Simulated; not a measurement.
Species: F2.5+. Configuration: [He] 2s2 2p(up 1.5, down 1) (fractional occupations, a model configuration). All-electron calculation, scalar-relativistic Kohn-Sham, PBEsol, spin-polarised, spherical densities, point nucleus. Program: a radial shooting solver on a logarithmic mesh with Libxc functionals.

Normalised radial functions P(r) = r R(r), r in bohr:

r,2s down
0.01249,0.1516
0.01679,0.1958
0.02275,0.2508
0.03083,0.3147
0.04179,0.3835
0.05664,0.4484
0.07614,0.4924
0.1032,0.4935
0.1399,0.4182
0.1895,0.2355
0.2548,-0.0567
0.3454,-0.4432
0.4681,-0.8262
0.6344,-1.0684
0.8529,-1.0605
1.156,-0.8074
1.567,-0.4512
2.123,-0.1725
2.854,-0.0421

2s down: eigenvalue -78.385 eV, 1 radial node at r = 0.242 bohr, <r> = 0.901 bohr, 90 % of the charge inside 1.41 bohr.

Run time: the run behind this took 0.05 s (wall time) on one thread (processor not recorded).
